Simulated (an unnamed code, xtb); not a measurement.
One start relaxed at several levels (xtb for GFN2-xTB, else the unnamed code in def2-TZVPD; the unnamed code runs restricted): C2H7Si2 (charge -1), drawn as [SiH2-][C@@H]1C[SiH2]1.

```xyz
11

Si    -0.1849     1.2016    -1.5082
Si     0.9463    -0.5876     0.7987
C     -0.9313    -0.3478     0.7568
C     -0.3220    -0.4281    -0.5924
H      0.0874     2.2956    -0.5633
H      0.9098     1.1179    -2.4859
H      1.5624     0.6461     1.3096
H      1.2333    -1.9389     1.3016
H     -1.2683     0.6581     1.0859
H     -1.5080    -1.2507     1.0474
H     -0.5247    -1.3663    -1.1501
```
Charge -1, spin multiplicity 1.

Bonds are judged by distance (1.2 times the sum of covalent radii, 1.32 for bridging hydrogen, 1.5 where pieces are held stiffly; atoms across a flat four-ring of two O, N, S or halogen bridges, and doubly bridged s-block atoms, are not joined).

| level | first stationary point | lowering from it (kcal/mol) | final structure | point group | C–C bonds (Å) | C–Si bonds (Å) | C–H bonds (Å) | lowest mode (cm⁻¹) | rough cost (core-s, shared machine) |
|---|---|---|---|---|---|---|---|---|---|
| GFN2-xTB | minimum | 0.0 | same bonds | C1 | 1.521 | 1.879 to 1.901 | 1.086 to 1.095 | 158 | - |
| PBE-D3(BJ) | minimum | 0.0 | same bonds | C1 | 1.550 | 1.864 to 1.958 | 1.096 to 1.097 | 140 | 200 |

GFN2-xTB: Another start of this set ends 25.5 kcal/mol lower at this level ([SiH3]/[C-]=C\[SiH3]; C1).
PBE-D3(BJ): Another start of this set ends 31.8 kcal/mol lower at this level (bonds 4 C–H, 4 C–Si, 3 H–Si; Cs).
